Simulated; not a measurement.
Po44+, configuration [Kr] 4d4. All-electron calculation, scalar-relativistic Kohn-Sham, BLYP, spin-polarised, spherical densities, finite nucleus; open shells are filled with parallel spins first (spin-orbit coupling, left out, can overturn this in heavy ions); Fermi nuclear charge, rms radius 5.5628 fm. Program: a radial shooting solver on a logarithmic mesh with Libxc functionals.

Radial electron density D(r) = 4 pi r^2 rho(r):

r (bohr)  D(r) (e/bohr)  spin D(r)
0.001088          15.68  -0.000321
0.001227          18.52  -0.000378
0.001384          21.81  -0.000443
0.00156           25.59  -0.000517
0.001759          29.91  -0.000601
0.001983          34.80  -0.000695
0.002236          40.29  -0.000800
0.002521          46.40  -0.000913
0.002842          53.10   -0.00104
0.003205          60.34   -0.00116
0.003613          68.04   -0.00130
0.004042          75.51   -0.00142
0.004557          83.63   -0.00154
0.005138          91.63   -0.00165
0.005793          99.19   -0.00173
0.006531          106.0   -0.00177
0.007364          111.6   -0.00173
0.008303          115.6   -0.00156
0.009362          117.9   -0.00118
0.01056           118.3  -0.000408
0.0119            116.8    0.00105
0.01342           113.9    0.00375
0.01513           110.3    0.00869
0.01706           107.0     0.0176
0.01923           105.1     0.0335
0.02169           105.9     0.0614
0.02445           110.3      0.109
0.02757           118.4      0.188
0.03108           129.4      0.317
0.03505           141.7      0.520
0.03951           152.5      0.825
0.04455           159.0       1.27
0.05023           159.2       1.88
0.05664           152.7       2.66
0.06386           141.5       3.60
0.072             129.8       4.60
0.08118           122.4       5.50
0.09153           122.6       6.05
0.1032            130.0       6.00
0.1164            139.9       5.17
0.1312            144.9       3.60
0.1479            138.7       1.70
0.1668            120.1      0.240
0.1865            96.17     0.0681
0.2103            72.06       1.78
0.2371            56.97       5.37
0.2674            52.42       9.87
0.3015            53.34       13.6
0.3399            52.22       15.1
0.3832            44.76       13.7
0.4321            32.17       10.4
0.4872            18.98       6.43
0.5493            9.050       3.25
0.6193            3.427       1.32
0.6983            1.012      0.421
0.7873           0.2279      0.103
0.8877          0.03832     0.0189
1.001          0.004636    0.00250
1.128         0.0003789   0.000225

D(r) has 4 maxima, at r = 0.0101, 0.0475, 0.131, 0.314 bohr, and minima at 0.0199, 0.0859, 0.272 bohr, inside which lie 1.87, 10.93, 29.51 electrons.

The run behind this took 0.19 s of wall time on one thread (processor not recorded).
